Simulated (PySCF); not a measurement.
**Dipole response of At⁻ (astatine, charge -1)**

[Rn], closed-shell 1S. Computed with PySCF 2.14 in def2-TZVPPD with the def2 core potential (60 electrons), with a scalar-relativistic core potential. Coupled (time-dependent) response in atomic units; α is the mean over directions.

```json
{"method": "UHF", "mean α (bohr³)": "69.84", "C₆ (like pair)": "1116", "S(−4)": "996.2"}
{"method": "PBE", "mean α (bohr³)": "81.90", "C₆ (like pair)": "1379", "S(−4)": "1465"}
{"method": "PBE0", "mean α (bohr³)": "76.82", "C₆ (like pair)": "1262", "S(−4)": "1268"}
{"method": "B3LYP", "mean α (bohr³)": "77.81", "C₆ (like pair)": "1283", "S(−4)": "1310"}
{"method": "wB97X-V", "mean α (bohr³)": "73.83", "C₆ (like pair)": "1191", "S(−4)": "1175"}
```

S(−4) is the Cauchy moment in α(ω) = α(0) + S(−4) ω² + …

α(iu) at B3LYP:

```json
{"u (hartree)": "0", "α(iu) (bohr³)": "77.81"}
{"u (hartree)": "0.0500", "α(iu) (bohr³)": "74.71"}
{"u (hartree)": "0.100", "α(iu) (bohr³)": "67.14"}
{"u (hartree)": "0.200", "α(iu) (bohr³)": "49.44"}
{"u (hartree)": "0.300", "α(iu) (bohr³)": "35.75"}
{"u (hartree)": "0.500", "α(iu) (bohr³)": "20.49"}
{"u (hartree)": "0.750", "α(iu) (bohr³)": "12.15"}
{"u (hartree)": "1.00", "α(iu) (bohr³)": "8.199"}
{"u (hartree)": "1.50", "α(iu) (bohr³)": "4.648"}
{"u (hartree)": "2.00", "α(iu) (bohr³)": "3.097"}
{"u (hartree)": "3.00", "α(iu) (bohr³)": "1.725"}
{"u (hartree)": "5.00", "α(iu) (bohr³)": "0.7843"}
```

A single London oscillator, α(iu) = α/(1 + u²/ω²), gives C₆ = (3/4) ω α². Matching the computed C₆ needs ω = 4 × 1283 / (3 × 77.81²) = 0.283 hartree.

For an ion, C₆ is the dispersion term alone; charge-induced terms of lower order in 1/R come first.

Energies and moments cover only the electrons outside the core potential. Spin-orbit coupling, which splits the p, d and f shells strongly at this Z, is absent.
